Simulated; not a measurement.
The protactinium ion Pa51+, 40 electrons, occupied as [Kr] 4d4. Calculated with a radial shooting solver on a logarithmic mesh with Libxc functionals: Dirac Kohn-Sham, BP86, spin-unpolarised, spherical densities, point nucleus; open shells are shared between the two j in proportion to 2j + 1.

Radial electron density D(r) = 4 pi r^2 rho(r):

r (bohr)   D(r) (e/bohr)
0.0007903          16.07
0.001005           22.11
0.001267           29.79
0.001611           40.03
0.002048           52.88
0.002603           68.35
0.003309           85.98
0.004173           103.9
0.005305           121.2
0.006744           134.4
0.008573           140.4
0.0109             138.0
0.01374            130.1
0.01747            123.7
0.02221            128.1
0.02824            146.9
0.0359             168.8
0.04527            173.6
0.05755            154.7
0.07316            135.9
0.093              145.5
0.1182             160.7
0.1503             132.2
0.1895             80.24
0.241              59.70
0.3063             58.13
0.3894             34.47
0.495              9.256
0.6243             1.067
0.7936           0.03804
1.009          0.0003443

D(r) has 4 maxima, at r = 0.00899, 0.0421, 0.117, 0.276 bohr, and minima at 0.0183, 0.0768, 0.245 bohr, inside which lie 2.07, 10.97, 29.69 electrons.

The run behind this took 0.19 s on one thread of Intel Xeon Platinum 8259CL. The host was shared with other jobs, which can slow a run.
